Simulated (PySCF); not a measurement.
The vertical singlet excitations below were computed for one of the candidates. Method: TDDFT PBE0/def2-SVPD, vertical, gas phase, core orbitals frozen in the response (PySCF 2.14.0, density-fitted response routines). Geometries: PBE0-D3(BJ)/def2-SVP, one conformer each. Relativistic effects are left out although some hold elements past zinc.

| state | ν̃ (cm⁻¹) | f | main configurations (H = HOMO, L = LUMO) |
| --- | --- | --- | --- |
| S1 | 37930 | 0.0004 | H→L (94%) |
| S2 | 45720 | 0.0022 | H-1→L (76%), H-2→L (19%) |
| S3 | 47100 | 0.0003 | H-3→L (71%), H-5→L (17%) |
| S4 | 49190 | 0.024 | H-2→L (75%), H-1→L (22%) |
| S5 | 53150 | 0.032 | H-5→L (76%), H-3→L (22%) |
| S6 | 53280 | 0.065 | H-4→L (82%) |
| S7 | 54130 | 0.0046 | H-6→L (86%) |
| S8 | 57810 | 0.0091 | H-8→L (81%) |
| S9 | 58570 | 0.0013 | H-7→L (79%), H-10→L (13%) |
| S10 | 60770 | 0.0046 | H→L+1 (92%) |

Triplets computed (Tamm–Dancoff): 4.32, 5.00, 5.26, 5.49 eV.

Orbital energies (eV): HOMO-3 -9.48, HOMO-2 -9.30, HOMO-1 -9.07, HOMO -8.38, LUMO -2.11, LUMO+1 0.23, LUMO+2 0.75.

**Question.** Which structure fits?
A. `CB(C)C1=CCC[Se]1`
B. `CC1CCB(C#N)CC1`
C. `C[P+](C)([BH2-]C#N)C1CC1`

**Answer.** B. Its S1 lies at 4.70 eV; the nearest of the others has S1 at 3.48 eV. S1 is HOMO→LUMO (94%). Löwdin shares by element: HOMO carbon 36% or more, boron 15% (atoms not listed hold the other 49%); LUMO boron 35%, carbon 27% or more, nitrogen 18% (atoms not listed hold the other 20%). At the same level the other candidates give, for their lowest levels:
- `CB(C)C1=CCC[Se]1`: 3.48 eV (f 0.033); 4.35 eV (f 0.002); 5.14 eV (f 0.018); 5.41 eV (f 0.004); 5.57 eV (f 0.006); T1 2.55 eV; HOMO -5.75, LUMO -1.39 eV
- `C[P+](C)([BH2-]C#N)C1CC1`: 6.97 eV (f 0.003); 7.09 eV (f 0.003); 7.21 eV (f 0.047); 7.32 eV (f 0.007); 7.50 eV (f 0.002); T1 5.90 eV; HOMO -7.84, LUMO 0.11 eV

Time and hardware: 3 timed runs behind this (TDDFT PBE0/def2-SVPD; inputs of 19 to 22 atoms) took 5.4 to 6.1 min of wall time each, on one thread of AMD EPYC 7R13 or Intel Xeon 6975P-C (where recorded). Some hosts were shared with other jobs, which can slow a run.
